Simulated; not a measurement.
Reactions of C3H9Ga (`C[CH2][GaH][CH3]`).

Gas-phase electronic energies from the program, PBE0-D4/def2-TZVP geometries. CCSD(T)/CBS adds triple-zeta CCSD(T) − MP2 to the extrapolated MP2 energy (def2 sets, frozen cores). This one scheme is used for every species. DFT in def2-TZVPP. B3LYP here is the variant with VWN-RPA as its local correlation; programs differ in this. For As, Ga, Ge, Se outer-core shells are correlated without core-valence functions, which leaves a few kJ/mol of doubt a bond. Scalar relativity is left out up to krypton. One conformer a species, not always the lowest.

```tsv
reaction	CCSD(T)/CBS(def2) (kcal/mol)
`C[CH2][GaH][CH3]` + `CCNC` → `CC[N](C)[GaH][CH3]` + `CC`	?
`C[CH2][GaH][CH3]` + `[SiH3][SeH]` → `CC[Se][SiH3]` + `[CH3][GaH2]`	6.6
`C[CH2][GaH][CH3]` + `C=N` → `C=[N][GaH][CH3]` + `CC`	-11.9
`C[CH2][GaH][CH3]` + `[SiH3][AsH2]` → `CC[AsH][SiH3]` + `[CH3][GaH2]`	4.3
`C[CH2][GaH][CH3]` + `C[SiH]` → `C[Si]C` + `[CH3][GaH][CH3]`	-13.9
`C[CH2][GaH][CH3]` + `B[NH][GeH3]` → `B[N](C)[GeH3]` + `[CH3][GaH][CH3]`	?
```

**Question.** Fill in the missing values. (An estimate is asked.)

**Answer.** The program gave: `C[CH2][GaH][CH3]` + `CCNC` → `CC[N](C)[GaH][CH3]` + `CC`: -18.6 kcal/mol; `C[CH2][GaH][CH3]` + `B[NH][GeH3]` → `B[N](C)[GeH3]` + `[CH3][GaH][CH3]`: +4.3 kcal/mol.

Largest T1 diagnostic: 0.015, for `C=[N][GaH][CH3]`.

Wall-clock times of runs on species here: PBE0-D4/def2-TZVP vibrational analysis (14 runs), 11 s to 3.4 min each. They ran on 2 to 4 threads of various AMD EPYC and Arm Neoverse processors (where recorded), plus one NVIDIA H100 GPU for one of the runs. Some shared hosts and GPUs; development build.
